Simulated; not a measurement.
Born–Oppenheimer molecular dynamics of CH11AlN2O (16 atoms, charge 0, multiplicity 1). It starts from a rough guess of a transition structure, not a stationary point.

These are results of an electronic-structure code, UKS PBE-D4/STO-3G, not measurements.

```
ensemble                      : NVE (velocity Verlet)
time step                     : 0.5 fs
steps asked                   : 150
starting velocities drawn for : 100 K
seed                          : 999009
```

Frames 2.5 fs apart, positions in Å.

Velocities at 10.0 fs (Å/ps):

```
Al 5.44 10.50 -0.84
H 37.48 -22.47 -7.05
C -4.85 4.22 -5.39
N 2.99 -3.68 2.42
H 43.00 -33.92 -8.92
O -13.03 -7.75 -0.42
H -5.08 22.73 -18.68
N 4.99 -4.71 2.64
H -8.41 -13.23 -5.47
H -0.39 16.15 -2.96
H 8.25 -4.89 -9.85
H -0.51 -17.55 10.94
H -10.29 -4.62 -12.30
H -41.28 -24.71 51.82
H -2.49 0.33 28.58
H -12.18 -9.56 -3.16
```

```xyz
16
Properties=species:S:1:pos:R:3 time_fs=10.0 energy_less_start_eV=-1.018 T=659
Al 0.058 -0.780 0.057
H -0.819 0.201 0.659
C 0.796 -2.018 1.478
N -0.682 -1.265 -1.462
H 0.555 1.571 -0.462
O 1.257 0.775 -0.467
H -1.117 1.566 0.184
N -0.714 2.345 -0.388
H 1.604 -2.663 1.122
H 1.199 -1.436 2.313
H 0.037 -2.675 1.901
H -1.340 -2.014 -1.633
H -0.490 -0.778 -2.332
H 1.732 0.985 0.348
H -0.610 3.230 0.091
H -1.225 2.555 -1.230
16
Properties=species:S:1:pos:R:3 time_fs=12.5 energy_less_start_eV=-1.093 T=701
Al 0.073 -0.755 0.055
H -0.782 0.197 0.695
C 0.784 -2.004 1.460
N -0.673 -1.274 -1.456
H 0.590 1.545 -0.503
O 1.226 0.749 -0.469
H -1.160 1.586 0.169
N -0.697 2.334 -0.383
H 1.589 -2.696 1.107
H 1.200 -1.397 2.307
H 0.039 -2.692 1.881
H -1.349 -2.077 -1.608
H -0.516 -0.783 -2.382
H 1.658 0.928 0.512
H -0.623 3.251 0.187
H -1.279 2.529 -1.268
16
Properties=species:S:1:pos:R:3 time_fs=15.0 energy_less_start_eV=-1.402 T=871
Al 0.091 -0.733 0.053
H -0.847 0.278 0.822
C 0.776 -1.987 1.438
N -0.665 -1.284 -1.454
H 0.482 1.634 -0.563
O 1.205 0.712 -0.463
H -1.238 1.548 0.206
N -0.674 2.332 -0.383
H 1.571 -2.700 1.099
H 1.193 -1.385 2.285
H 0.015 -2.696 1.865
H -1.320 -2.114 -1.580
H -0.554 -0.810 -2.403
H 1.558 0.862 0.570
H -0.661 3.228 0.255
H -1.313 2.502 -1.265
16
Properties=species:S:1:pos:R:3 time_fs=17.5 energy_less_start_eV=-1.144 T=728
Al 0.107 -0.711 0.052
H -0.947 0.365 0.957
C 0.768 -1.971 1.413
N -0.656 -1.296 -1.455
H 0.357 1.686 -0.598
O 1.188 0.675 -0.449
H -1.246 1.503 0.241
N -0.657 2.333 -0.382
H 1.553 -2.668 1.093
H 1.180 -1.402 2.252
H -0.007 -2.652 1.839
H -1.251 -2.118 -1.543
H -0.600 -0.861 -2.379
H 1.433 0.806 0.498
H -0.711 3.153 0.256
H -1.291 2.492 -1.192
16
Properties=species:S:1:pos:R:3 time_fs=20.0 energy_less_start_eV=-1.034 T=667
Al 0.119 -0.689 0.051
H -1.039 0.432 1.026
C 0.759 -1.955 1.385
N -0.645 -1.305 -1.452
H 0.305 1.649 -0.594
O 1.167 0.639 -0.441
H -1.146 1.434 0.278
N -0.648 2.328 -0.379
H 1.555 -2.631 1.069
H 1.175 -1.415 2.241
H -0.031 -2.575 1.802
H -1.205 -2.168 -1.503
H -0.640 -0.886 -2.389
H 1.374 0.814 0.523
H -0.739 3.126 0.258
H -1.278 2.512 -1.160
16
Properties=species:S:1:pos:R:3 time_fs=22.5 energy_less_start_eV=-0.911 T=600
Al 0.124 -0.671 0.050
H -1.099 0.485 1.002
C 0.750 -1.934 1.357
N -0.632 -1.313 -1.443
H 0.343 1.566 -0.569
O 1.145 0.610 -0.438
H -1.000 1.332 0.341
N -0.644 2.317 -0.372
H 1.569 -2.608 1.022
H 1.178 -1.417 2.251
H -0.083 -2.514 1.765
H -1.170 -2.242 -1.462
H -0.677 -0.885 -2.424
H 1.384 0.879 0.614
H -0.726 3.165 0.291
H -1.302 2.546 -1.200
16
Properties=species:S:1:pos:R:3 time_fs=25.0 energy_less_start_eV=-0.721 T=495
Al 0.121 -0.659 0.049
H -1.103 0.501 0.909
C 0.745 -1.910 1.332
N -0.620 -1.323 -1.434
H 0.406 1.529 -0.558
O 1.130 0.592 -0.426
H -0.901 1.252 0.413
N -0.645 2.304 -0.363
H 1.554 -2.587 0.967
H 1.172 -1.420 2.243
H -0.141 -2.481 1.722
H -1.102 -2.260 -1.425
H -0.714 -0.901 -2.398
H 1.409 0.930 0.559
H -0.669 3.172 0.285
H -1.291 2.551 -1.200
16
Properties=species:S:1:pos:R:3 time_fs=27.5 energy_less_start_eV=-0.963 T=630
Al 0.110 -0.654 0.048
H -1.053 0.428 0.818
C 0.740 -1.885 1.313
N -0.606 -1.333 -1.423
H 0.411 1.588 -0.585
O 1.127 0.588 -0.410
H -0.895 1.263 0.438
N -0.644 2.289 -0.352
H 1.501 -2.567 0.914
H 1.158 -1.429 2.214
H -0.154 -2.458 1.658
H -1.024 -2.256 -1.397
H -0.753 -0.922 -2.337
H 1.464 0.954 0.415
H -0.583 3.140 0.230
H -1.246 2.523 -1.147
16
Properties=species:S:1:pos:R:3 time_fs=30.0 energy_less_start_eV=-1.346 T=837
Al 0.092 -0.655 0.045
H -0.979 0.295 0.755
C 0.733 -1.862 1.299
N -0.590 -1.342 -1.405
H 0.360 1.678 -0.632
O 1.129 0.595 -0.404
H -0.967 1.348 0.395
N -0.635 2.269 -0.336
H 1.443 -2.563 0.860
H 1.156 -1.429 2.202
H -0.133 -2.448 1.589
H -0.973 -2.310 -1.381
H -0.804 -0.912 -2.326
H 1.615 1.012 0.395
H -0.473 3.152 0.188
H -1.246 2.488 -1.139
16
Properties=species:S:1:pos:R:3 time_fs=32.5 energy_less_start_eV=-0.836 T=561
Al 0.070 -0.660 0.042
H -0.946 0.207 0.727
C 0.726 -1.842 1.286
N -0.573 -1.352 -1.389
H 0.342 1.684 -0.659
O 1.140 0.617 -0.405
H -1.065 1.423 0.317
N -0.624 2.248 -0.317
H 1.407 -2.571 0.808
H 1.169 -1.425 2.211
H -0.129 -2.470 1.549
H -0.925 -2.364 -1.380
H -0.859 -0.899 -2.317
H 1.776 1.043 0.394
H -0.359 3.194 0.159
H -1.288 2.454 -1.161
16
Properties=species:S:1:pos:R:3 time_fs=35.0 energy_less_start_eV=-1.329 T=828
Al 0.047 -0.665 0.041
H -1.009 0.211 0.743
C 0.721 -1.830 1.277
N -0.561 -1.368 -1.381
H 0.416 1.554 -0.636
O 1.163 0.655 -0.407
H -1.143 1.446 0.271
N -0.619 2.240 -0.304
H 1.396 -2.564 0.779
H 1.182 -1.437 2.209
H -0.141 -2.502 1.549
H -0.858 -2.359 -1.398
H -0.903 -0.915 -2.250
H 1.835 0.985 0.291
H -0.287 3.173 0.110
H -1.289 2.420 -1.123
16
Properties=species:S:1:pos:R:3 time_fs=37.5 energy_less_start_eV=-0.861 T=575
Al 0.024 -0.667 0.041
H -1.128 0.266 0.773
C 0.719 -1.831 1.272
N -0.552 -1.387 -1.381
H 0.511 1.401 -0.554
O 1.189 0.694 -0.415
H -1.170 1.446 0.294
N -0.618 2.237 -0.299
H 1.406 -2.533 0.777
H 1.189 -1.466 2.189
H -0.126 -2.502 1.572
H -0.792 -2.370 -1.428
H -0.954 -0.928 -2.187
H 1.880 0.915 0.197
H -0.269 3.119 0.072
H -1.259 2.415 -1.066
```

Of the whole run (75 fs, mean temperature of the second half 710 K): The conserved energy stayed within 0.85 meV per atom of its start (net change -0.34 meV per atom), so the integration is sound. The system heated up, since it started high on the potential surface and ran downhill. A run of 0.075 ps of so small a system gives no equilibrium averages. The orbitals stay closed-shell, which can raise the energy where a bond breaks towards radicals; this wasn't checked here. Limits of this set-up: minimal basis.

Time of the run: 10 min on 1 thread of Arm Neoverse V2, on a shared host, peak memory 0.12 GiB.
